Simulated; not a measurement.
Reactions of C$_{2}$H$_{8}$FNSi (`C[SiH2]C(N)F`).

Isolated molecules relaxed with PBE0-D4/def2-TZVP; ΔE leaves out vibrations. CCSD(T)/CBS is the MP2 limit (def2-TZVPP, def2-QZVPP) plus CCSD(T) − MP2 in def2-TZVPP, frozen cores. This one scheme is used for every species. DFT in def2-TZVPP. For Ga, Se outer-core shells are correlated without core-valence functions, which leaves a few kJ/mol of doubt a bond. Scalar relativity is left out up to krypton. One conformer a species, not always the lowest.

```tsv
reaction	CCSD(T)/CBS(def2) (kJ/mol)
`C[SiH2]C(N)F` + H₂Se → `NC(F)[SeH]` + `C[SiH3]`	35
`C[SiH2]C(N)F` + `C[NH][AlH][F]` → `C[N](C)[AlH][F]` + `NC(F)[SiH3]`	73
`C[SiH2]C(N)F` + H₂O → `C[SiH2]C(O)F` + NH₃	19
`C[SiH2]C(N)F` + `OB(O)S` → `C[SiH2]SB(O)O` + `NCF`	?
`C[SiH2]C(N)F` + CH₃SH → `CSC(N)F` + `C[SiH3]`	?
`C[SiH2]C(N)F` + `CC[SeH]` → `CC[Se][SiH2]C` + `NCF`	?
`C[SiH2]C(N)F` + `SS` → `C[SiH2]SS` + `NCF`	-89
`C[SiH2]C(N)F` + `[CH3][AlH][OH]` → `[CH3][AlH][O][SiH2]C` + `NCF`	-138
`C[SiH2]C(N)F` + `CCS` → `CCS[SiH2]C` + `NCF`	-84
`C[SiH2]C(N)F` + `C[NH][Ga]([Cl])[Cl]` → `C[N](C)[Ga]([Cl])[Cl]` + `NC(F)[SiH3]`	69
```

Task: Fill in the missing values. (An estimate is asked.)

Result: Computed: `C[SiH2]C(N)F` + `OB(O)S` → `C[SiH2]SB(O)O` + `NCF`: -95.6 kJ/mol; `C[SiH2]C(N)F` + CH₃SH → `CSC(N)F` + `C[SiH3]`: +10.9 kJ/mol; `C[SiH2]C(N)F` + `CC[SeH]` → `CC[Se][SiH2]C` + `NCF`: -89.6 kJ/mol.

Largest T1 diagnostic: 0.012, for `OB(O)S`.

Wall times of runs on species here (3 to 15 atoms): PBE0-D4/def2-TZVPP single point (25 runs), 0.2 to 8.5 s each on 2 to 4 threads, plus one NVIDIA H100 GPU for 3 of the runs; PBE0-D4/def2-TZVP vibrational analysis (18 runs), 0.8 s to 3.6 min each on 2 to 4 threads. They ran on various AMD EPYC, Arm Neoverse and Intel Xeon processors (where recorded). Some hosts and some GPUs were shared, so the times are rough. The program was a development build.
